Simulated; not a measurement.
One change: `C=CO[SiH2][SiH3]` becomes `[SiH3]O[SiH2][SiH3]`.

PBE0-D4/def2-TZVP geometries, multiplicity 1. Each molecule was computed in one conformer, which needn't be the lowest.

```
                                      property  `C=CO[SiH2][SiH3]`
          HOMO–LUMO gap (PBE0/def2-TZVPP) / eV                6.47
           LUMO energy (B3LYP/def2-TZVPP) / eV               -0.58
            HOMO energy (PBE0/def2-TZVPP) / eV               -6.89
zero-point energy (PBE0-D4/def2-TZVP) / kJ/mol               232.9
         HOMO–LUMO gap (B3LYP/def2-TZVPP) / eV                6.10
           HOMO energy (B3LYP/def2-TZVPP) / eV               -6.68
```

Give the same properties after the change, and the shifts. (Estimate.)

Computed: 
| property | `[SiH3]O[SiH2][SiH3]` | shift |
| --- | --- | --- |
| HOMO–LUMO gap (PBE0/def2-TZVPP) / eV | 7.38 | 0.91 |
| LUMO energy (B3LYP/def2-TZVPP) / eV | -0.78 | -0.20 |
| HOMO energy (PBE0/def2-TZVPP) / eV | -7.99 | -1.10 |
| zero-point energy (PBE0-D4/def2-TZVP) / kJ/mol | 188.1 | -44.8 |
| HOMO–LUMO gap (B3LYP/def2-TZVPP) / eV | 7.02 | 0.92 |
| HOMO energy (B3LYP/def2-TZVPP) / eV | -7.80 | -1.12 |

With PBE0 the HOMO falls by 1.10 eV and the LUMO falls by 0.20 eV, so the gap widens by about 0.90 eV. PBE moves the HOMO by -1.07 eV and ωB97M-V by -0.98 eV. The zero-point energy changes by -44.8 kJ/mol with -3 modes.

B3LYP here is the variant with VWN-RPA as its local correlation; programs differ in this.

Positive LUMOs are unbound, so they and the gaps depend on the basis.

Wall times of runs on species here (12 to 13 atoms): PBE0-D4/def2-TZVPP single point (2 runs), 2.7 to 3.9 s each; B97M-V/def2-TZVPP single point (2 runs), 5.5 to 13 s each; wB97M-V/def2-TZVPP single point (2 runs), 9 to 15 s each; PBE0-D4/def2-TZVP relaxation (2 runs), 73 s to 3.1 min each; PBE0-D4/def2-TZVP vibrational analysis (2 runs), 2.3 to 3.8 min each. They ran on 4 threads of Arm Neoverse V1 (where recorded). Some hosts were shared, and the program was a development build.
